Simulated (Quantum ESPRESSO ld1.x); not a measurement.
Species: the californium ion Cf72+. Configuration: [Ar] 3d8 (the NIST ground configuration).

Calculated with ld1.x of Quantum ESPRESSO 7.5: scalar-relativistic Kohn-Sham, revPBE, spin-unpolarised, spherical densities, point nucleus.

Energy parts (eV):
part                      energy
total                  -752381.1
kinetic                 940249.1
electron-nucleus      -1779936.8
Hartree                  96237.1
exchange-correlation     -8930.6

Orbitals (lengths in bohr, moments of r in powers of bohr; <r^-3> diverges for s and p1/2):
orbital  occ.  eigenvalue (eV)  <r^-3>
1s          2          -141125       -
2s          2         -31197.6       -
2p          6         -26237.7   63060
3s          2         -11502.7       -
3p          6         -10117.8   16850
3d          8         -9127.20    1781

The highest occupied level is 3d at -9127.2 eV. For comparison, the ionisation energy in NIST's Atomic Spectra Database is 9090 eV (theoretical). In exact Kohn-Sham theory the highest level is minus the ionisation energy, but local and semilocal functionals leave it too shallow, through self-interaction and a potential that decays too fast; potentials with the right tail come closer.

Beside tabulated values, note that spin-unpolarised runs miss the spin-polarisation part of the exchange energy of open shells, and scalar-relativistic runs lack spin-orbit coupling.

Cost: the calculation behind this took 0.66 s of wall time on one thread of Intel Xeon at 2.6 GHz. The host was shared with other jobs.
